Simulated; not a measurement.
Two isomers of C3H9NSi: A = `CC(C)[Si]N`, B = `C/C=N\[SiH2]C`.

Calculated with an electronic-structure code (gas phase, PBE0-D4/def2-TZVP geometries, no zero-point term in ΔE). CBS: MP2 limit from def2 TZ/QZ plus the TZ coupled-cluster correction, frozen cores. Functionals use def2-TZVPP. B3LYP here is the variant with VWN-RPA as its local correlation; programs differ in this. One conformer a species, not always the lowest.

A:

```xyz
14

C     0.806   -0.560   -0.803
C    -0.520    0.087   -0.440
C    -1.512   -0.943    0.108
Si   -0.512    1.592    0.762
N     1.152    1.694    1.131
H     0.669   -1.377   -1.521
H     1.503    0.151   -1.255
H     1.291   -0.995    0.078
H    -0.966    0.506   -1.356
H    -1.131   -1.410    1.023
H    -2.479   -0.493    0.353
H    -1.693   -1.745   -0.614
H     1.884    1.098    0.774
H     1.507    2.396    1.762
```

B:

```xyz
14

C    -1.535    1.714    0.321
C    -1.184    0.489    1.105
N    -0.187   -0.266    0.975
Si    1.163   -0.261   -0.112
C     1.261   -1.942   -0.909
H    -2.531    1.600   -0.118
H    -0.813    1.922   -0.468
H    -1.591    2.575    0.995
H    -1.912    0.245    1.895
H     2.364    0.002    0.726
H     1.126    0.784   -1.184
H     2.142   -2.012   -1.551
H     0.377   -2.129   -1.524
H     1.320   -2.723   -0.149
```

(1) Which is lower in electronic energy at CCSD(T)/CBS, and by how much? (An estimate is asked.)

(2) Give E(B) − E(A) in kJ/mol with B3LYP-D4, r2SCAN-D4, CCSD(T)/def2-SVP, MP2/def2-TZVPP, B3LYP, ωB97M-V, B2PLYP. (An estimate is asked.)

(3) Does the order hold for the free energy at 298.15 K (harmonic terms from PBE0-D4)? (Best estimate.)

Largest T1 diagnostic: 0.012.

Answers

(1) The calculation gave: B, by 17.8 kJ/mol.

(2) Computed: B3LYP-D4 -28.3, r2SCAN-D4 -32.8, CCSD(T)/def2-SVP -14.4, MP2/def2-TZVPP -20.1, B3LYP -34.5, ωB97M-V -14.4, B2PLYP -30.6. None reverses the order clearly.

(3) Computed: Yes: G(B) − G(A) = -39.3 kJ/mol, for one conformer each. Modes under 60 cm⁻¹, often nearly free rotors, make the harmonic entropy too high.

From r2SCAN to r2SCAN0 (25 % exact exchange), in def2-TZVPP and without D4, E(B) − E(A) moves by +4.9 kJ/mol. Leaving LDA and LC-ωPBE aside and taking each functional with its dispersion term where it has one, the values spread over 18.4 kJ/mol, from r2SCAN-D4 to ωB97M-V. LDA lies +20.4 kJ/mol from PBE without D4.

Wall times of runs on species here (14 atoms): LC-wPBE/def2-TZVPP single point, 3.4 s; r2SCAN-D4/def2-TZVPP single point (2 runs), 5.5 to 6 s each; CCSD(T)/def2-SVP single point (2 runs), 7.5 to 9 s each; B97M-V/def2-TZVPP single point (2 runs), 11 to 12 s each; PBE0-D4/def2-TZVP relaxation (2 runs), 33 to 94 s each; CCSD(T)/def2-TZVPP single point (2 runs), 4.3 to 5.1 min each. They ran on 4 threads of Arm Neoverse V1 or Arm Neoverse V2. The hosts were shared, so the times are rough. The program was a development build.
